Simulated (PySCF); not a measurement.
The numbers below are computed, except where a source is named.
# SiGe2H6SOF

The system: SiGe2H6SOF, a small molecule (built as: Ge site whose three back bonds go to OGeH3, F, SSiH3); neutral, doublet. The structure, one conformer, was relaxed in the gas phase by PBE0-D3(BJ)/def2-SVP. No frequency run checks that it is a minimum.

SMILES: [F][Ge]([O][GeH3])[S][SiH3]

Coordinates in Å:
```
Ge1    -0.020   -0.934    0.952
O2     -1.252   -1.448   -0.187
Ge3    -2.721   -0.661   -0.860
F4     -0.242    0.808    1.127
S5      2.030   -1.138    0.048
Si6     2.730    0.873    0.457
H7     -2.780   -1.112   -2.326
H8     -2.582    0.863   -0.731
H9     -3.927   -1.186   -0.064
H10     2.050    1.877   -0.406
H11     4.179    0.809    0.110
H12     2.572    1.219    1.896
```

EPR values by unrestricted B3LYP, IGLO-III on F O S Si, def2-TZVP-core on Ge, pcH-1 on H (-core: s and p functions uncontracted, three tight s functions added).

Q: Predict g and the largest hyperfine couplings. Where does the spin sit?

A: g = 1.9950, 2.0045, 2.0095. The spin sits on Ge1 (59 %, bonded to 1 F + 1 O + 1 S), S5 (25 %, bonded to 1 Ge + 1 Si) by Mulliken populations.
| atom | isotope | isotropic (MHz) | dipolar, principal values (MHz) |
| --- | --- | --- | --- |
| Ge1 | 73Ge | -444.4 | -38.0, 17.8, 20.2 |
| F4 | 19F | 190.9 | -129.2, -122.6, 251.8 |
| O2 | 17O | -65.4 | -37.4, 18.4, 19.0 |
| S5 | 33S | 25.8 | -27.8, -26.7, 54.5 |
| H7 | 1H | 13.7 | -1.1, -0.6, 1.7 |
| H11 | 1H | 11.9 | -1.4, -0.6, 2.0 |

Q: How do the isotropic couplings move with BHandHLYP?

A: Ge1 -444.4 to -469.7 MHz, F4 190.9 to 220.6 MHz, O2 -65.4 to -67.9 MHz, S5 25.8 to 27.0 MHz.

Hyperfine couplings lack scalar relativity, which matters from Cu on.

The 2 runs behind this took 19 min in all, one thread each of Arm Neoverse V1 on a shared host, launched as `OMP_NUM_THREADS=1 python cluster_run.py task.json out`.
